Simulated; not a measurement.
Computed with an electronic-structure code on PBE0-D4/def2-TZVP structures; ΔE is electronic, products minus reactants. CCSD(T)/CBS adds triple-zeta CCSD(T) − MP2 to the extrapolated MP2 energy (def2 sets, frozen cores). Functionals use def2-TZVPP. For Br, Ge outer-core shells are correlated without core-valence functions, which leaves a few kJ/mol of doubt a bond. Scalar relativity is left out up to krypton. One conformer a species, not always the lowest.

Reaction (formal exchange of groups at a Ge–C bond): `N=[C](N)[GeH3]` + `[SiH3]CCBr` → `[SiH3]C[CH2][GeH3]` + `N=C(N)Br`

Q: Is it downhill or uphill in electronic energy at CCSD(T)/CBS, and by how much? (An estimate is asked.)

A: Computed: Nearly level: ΔE = -0.02 eV.

Q: What do these levels give: PBE0-D4, ωB97M-V, r2SCAN, HF/def2-TZVPP, HF/CBS(def2), MP2/CBS(def2)? (Best estimate.)

A: Computed: PBE0-D4 -0.08, ωB97M-V -0.05, r2SCAN -0.08, HF/def2-TZVPP 0.05, HF/CBS(def2) 0.05, MP2/CBS(def2) -0.07 eV.

Largest T1 diagnostic among the species: 0.013.

In def2-TZVPP, CCSD(T) changes the Hartree–Fock value by −0.08 eV (the triples alone add −0.01 eV) and MP2 changes it by −0.13 eV.

Wall-clock times of runs on species here: PBE0-D4/def2-TZVP vibrational analysis (2 runs), 52 s to 2.2 min each. They ran on 4 threads of Arm Neoverse V2 (where recorded). Some shared hosts; development build.
